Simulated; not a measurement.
# Ligand exchange: SiH3Cl + C2H2FI → SiH3I + C2H2ClF

Gas-phase species: SiH3Cl (chlorosilane) `[SiH3]Cl`, singlet; C2H2FI `C=C(F)I`, singlet; SiH3I `[SiH3]I`, singlet; C2H2ClF (fluorochloroethylene) `C=C(F)Cl`, singlet. The partners trade Cl for I: Si–Cl and C–I bonds give way to Si–I and C–Cl.

Shapes, held fixed at every level: PBE0-D4/def2-TZVP. Programs: an electronic-structure code. The zero-point and thermal change to 298 K, harmonic and unscaled (PBE0-D4/def2-TZVP), is +0.3 kJ/mol.

(1) Estimate ΔH(298 K) of this reaction.

Answers

(1) The highest level, CCSD(T)/def2-TZVPP, gives ΔH(298 K) = +18.4 kJ/mol; the levels span +4.2 to +18.4. The column of differences is taken from that level and isn't an error. No measured value is set beside it here. For atoms past krypton def2 sets carry core potentials with scalar relativity. Outer-core shells of I are correlated, in sets that cover them unevenly.

| level | kind | ΔH(298 K) (kJ/mol) | less CCSD(T)/def2-TZVPP |
| --- | --- | --- | --- |
| HF/def2-SVP | Hartree–Fock | +4.2 | -14.2 |
| PBE-D4/def2-TZVPP | GGA | +10.1 | -8.3 |
| r2SCAN-D4/def2-TZVPP | meta-GGA | +11.8 | -6.6 |
| B3LYP-D4/def2-TZVPP | global hybrid | +16.4 | -2.0 |
| r2SCAN0-D4/def2-TZVPP | global hybrid | +8.8 | -9.6 |
| MP2/def2-SVP | perturbation theory | +5.1 | -13.3 |
| CCSD(T)/def2-TZVPP | coupled cluster or CI | +18.4 | 0.0 |

Time and hardware: 28 timed runs behind this (inputs of 5 to 6 atoms) took 0.91 to 73 s of wall time each (median 2.8 s), on 2 threads (processor not recorded). For example: PBE-D4/def2-TZVPP single point (4 runs), 1.1 to 2.6 s each; PBE0-D4/def2-TZVP vibrational analysis (4 runs), 13 to 73 s each. The times give a sense of scale, and aren't a controlled comparison. The program was a development build.
